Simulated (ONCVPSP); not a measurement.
# What one change does to a pseudopotential (Ra (Z = 88), ONCV)

```
Element                 : radium (Ra)
Generator               : ONCVPSP 4.0.1
Type                    : optimised norm-conserving Vanderbilt (ONCV)
Functional              : PBE
Relativity              : non-relativistic
Frozen core             : [Xe] 4f14 5d10
Valence charge          : 10
Reference configuration : 6s2 6p6 7s1 (charge +1)
Partial waves           : 6s+7s: rc 3.35 bohr, ncon 3, nbas 7, qcut 4.4 1/bohr, 2 projectors; 6p: rc 2.10 bohr, ncon 3, nbas 7, qcut 3.4 1/bohr, 1 projector; d scattering state at 0.05 Ha: rc 3.05 bohr, ncon 4, nbas 8, qcut 2.8 1/bohr, 2 projectors, debl 2.9 Ha
Local potential         : polynomial inside 2.00 bohr (lpopt 5, dvloc0 4 Ha)
Core correction         : none
```

All-electron outer shells of the reference configuration (PBE, non-relativistic, ld1.x):

| shell | level (eV) | outermost node (bohr) | outermost maximum (bohr) |
| --- | --- | --- | --- |
| 6s | -33.66 | 0.96 | 1.71 |
| 6p | -22.33 | 1.02 | 1.89 |
| 7s | -6.97 | 2.22 | 4.25 |

Change: p: rc 3.

Cutoffs: the cutoffs (Ha) at which the residual kinetic energy of the hardest occupied pseudo-wave falls to 1 and 0.1 mHa per electron; they do not see the model core or the augmentation charge, which bear on the density cutoff. Errors are all-electron minus pseudo energies relative to the spin-unpolarised reference configuration.

**Question.** What does the change do?

**Answer.** The potential gets softer (21 Ha and 45 Ha → 5.3 Ha and 6.6 Ha); of the 4 tests that both files solve, the error grows in 2 and shrinks in 0 by more than 15 % and 0.3 meV (median size 0.1 → 0.5 meV); neither file shows a bound ghost. A larger radius leaves more room for a smooth pseudo-wave, so fewer plane waves are needed.

| quantity | base | changed |
| --- | --- | --- |
| cutoff, loose | 21 Ha | 5.3 Ha |
| cutoff, tight | 45 Ha | 6.6 Ha |
| loose cutoff by channel | s 5.3 Ha, p 21 Ha | s 5.3 Ha, p 3.3 Ha |
| bound ghosts | none | none |
| GHOST(+) flags under 300 eV | none | none |
| error for 6s2 6p6 7s2, meV [ΔE -4.94 eV] | 0.0 | +0.1 |
| error for 6s2 6p6 7s0, meV [ΔE 9.15 eV] | +0.1 | +0.8 |
| error for 6s2 6p6 7s1.5, meV [ΔE -2.97 eV] | 0.0 | 0.0 |
| error for 6s2 6p6 6d1 7s0, meV [ΔE -0.19 eV] | +3.9 | +4.8 |
| s: phases at 3.41 bohr within 0.05 rad from the reference energy up to (Ha; the scan ends near 5) | 1.7 | 1.7 |
| d: phases at 3.10 bohr within 0.05 rad from the reference energy up to (Ha; the scan ends near 5) | 1.4 | 1.4 |

Timing: of two timed runs behind this, the shorter took 4.1 s of wall time and the longer 4.2 s, on one thread (processor not recorded).
